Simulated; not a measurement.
Ionisation ladder of einsteinium, from Es66+ to Es87+. Each ion is in the ground configuration listed by NIST, and IE = E(next ion) - E(this ion). Method: Dirac Kohn-Sham, relativistic LDA (MacDonald-Vosko exchange, VWN5 correlation), spin-unpolarised, spherical densities, finite nucleus; open shells fill j = l - 1/2 first; Fermi nuclear charge, rms radius 5.85 fm (estimated from 0.836 A^(1/3) + 0.57 fm); computed with a radial shooting solver on a logarithmic mesh with Libxc functionals.

species	configuration	E (hartree)	IE, Delta-SCF (eV)	-e(HOMO) (eV)	HOMO	<r> HOMO (bohr)	IE, NIST (eV)	kind	error (eV)
Es66+	[Ar] 3d10 4s2 4p3	-30015.6415	4704.7	4663.3	4p3/2	0.278	4700	theory	+4.7
Es67+	[Ar] 3d10 4s2 4p2	-29842.7472	5266.2	5220.2	4p1/2	0.251	5260	theory	+6.2
Es68+	[Ar] 3d10 4s2 4p1	-29649.2164	5358.3	5312.3	4p1/2	0.250	5350	theory	+8.3
Es69+	[Ar] 3d10 4s2	-29452.3042	5609.2	5564.8	4s1/2	0.255	5600	theory	+9.2
Es70+	[Ar] 3d10 4s1	-29246.1703	5696.7	5653.4	4s1/2	0.254	5690	theory	+6.7
Es71+	[Ar] 3d10	-29036.8222	8951.0	8857.5	3d5/2	0.124	8960	theory	-9.0
Es72+	[Ar] 3d9	-28707.8780	9139.0	9044.8	3d5/2	0.123	9140	theory	-1.0
Es73+	[Ar] 3d8	-28372.0271	9328.4	9233.4	3d5/2	0.123	9330	theory	-1.6
Es74+	[Ar] 3d7	-28029.2162	9519.2	9423.5	3d5/2	0.122	9530	theory	-10.8
Es75+	[Ar] 3d6	-27679.3925	9711.4	9615.1	3d5/2	0.121	9720	theory	-8.6
Es76+	[Ar] 3d5	-27322.5042	9905.1	9808.0	3d5/2	0.121	9910	theory	-4.9
Es77+	[Ar] 3d4	-26958.5003	10397.5	10295.7	3d3/2	0.115	10400	theory	-2.5
Es78+	[Ar] 3d3	-26576.4003	10602.0	10499.5	3d3/2	0.114	10590	theory	+12.0
Es79+	[Ar] 3d2	-26186.7826	10808.0	10704.8	3d3/2	0.114	10810	theory	-2.0
Es80+	[Ar] 3d1	-25789.5950	11015.4	10911.5	3d3/2	0.113	11010	theory	+5.4
Es81+	[Ar]	-25384.7874	11568.8	11480.6	3p3/2	0.133	11570	theory	-1.2
Es82+	[Ne] 3s2 3p5	-24959.6405	11745.5	11657.1	3p3/2	0.132	11740	theory	+5.5
Es83+	[Ne] 3s2 3p4	-24528.0003	11922.6	11834.0	3p3/2	0.132	11930	theory	-7.4
Es84+	[Ne] 3s2 3p3	-24089.8541	12099.7	12011.1	3p3/2	0.131	12110	theory	-10.3
Es85+	[Ne] 3s2 3p2	-23645.1981	13827.7	13725.6	3p1/2	0.115	13810	theory	+17.7
Es86+	[Ne] 3s2 3p1	-23137.0406	14031.5	13929.7	3p1/2	0.114	14030	theory	+1.5
Es87+	[Ne] 3s2	-22621.3913	14468.6	14376.6	3s1/2	0.123	14460	theory	+8.6

Reference values: NIST Atomic Spectra Database (exp. = measured, semi-emp. = semi-empirical, theory = theoretical value adopted there). The ionisation energy per charge of the ion left behind rises most, in proportion, at Es71+ ([Ar] 3d10), from 80.235 to 124.32 eV. Spin polarisation and multiplet splitting are left out, so open shells lie too high by an amount that depends on their filling.

Beside tabulated values, note that spin-unpolarised runs miss the spin-polarisation part of the exchange energy of open shells.

Time and hardware: 23 timed runs behind this needed 0.04 to 0.09 s of wall time each (median 0.07 s), on one thread (processor not recorded).
